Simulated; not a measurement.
The numbers are results of an electronic-structure code with CAM-B3LYP-D3(BJ)/def2-TZVP // PBE0-D3(BJ)/def2-SVP, not measurements. All species are isolated molecules in the gas phase. One relaxed conformer stands for a flexible species; it need not be the lowest.  In the def2 sets, heavy atoms carry core potentials.

Reference species (SMILES): `[Sn]([CH3])([OH])([OH])[OH]` (neutral, multiplicity 1).

| Item | Result |
|---|---|
| LUMO | 0.01 eV |
| HOMO | -9.83 eV |
| HOMO–LUMO gap | 9.84 eV |

After one change: the LUMO increases by 0.05 eV; the HOMO rises to -9.42 eV; the HOMO–LUMO gap drops by 0.35 eV.

Q: What was changed between the two runs? The new species is one of these.
(A) `[OH][Sn]([OH])([OH])[c]1ccccc1`
(B) `C[CH](C)[Sn]([OH])([OH])[OH]`
(C) `CCC[CH2][Sn]([OH])([OH])[OH]`
(D) `[OH][Sn]([OH])([OH])[C](F)(F)F`

A: C, `CCC[CH2][Sn]([OH])([OH])[OH]`
